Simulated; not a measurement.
CH3ClSi, SMILES `C[Si]Cl` (excited triplet) (charge 0, multiplicity 3). This triplet is an excited state, 1.63 eV above the relaxed singlet at the level frozen-core CCSD(T)/cc-pVTZ.

Cartesian coordinates (Å):
```xyz
6

C     -0.6757     0.0448    -0.0123
Si     0.9772    -0.7712    -0.4862
Cl     2.6770     0.1460     0.2794
H     -0.7932     0.0350     1.0720
H     -1.4853    -0.5246    -0.4689
H     -0.7001     1.0700    -0.3840
```
Charge 0, spin multiplicity 3.

Question: Give the natural occupations of the active orbitals, the CASSCF energy and the corrected energy for frozen-core fic-MRCISD+Q@CASSCF(6e,6o)/cc-pVTZ // B3LYP-D3(BJ)/def2-TZVP.

Answer: 
```yaml
natural_occupations: 1.98, 1.98, 1.00, 1.00, 0.02, 0.02
CASSCF energy: -788.1065 Ha
corrected_energy: -788.5614 Ha
weight_of_the_reference: 0.877
```
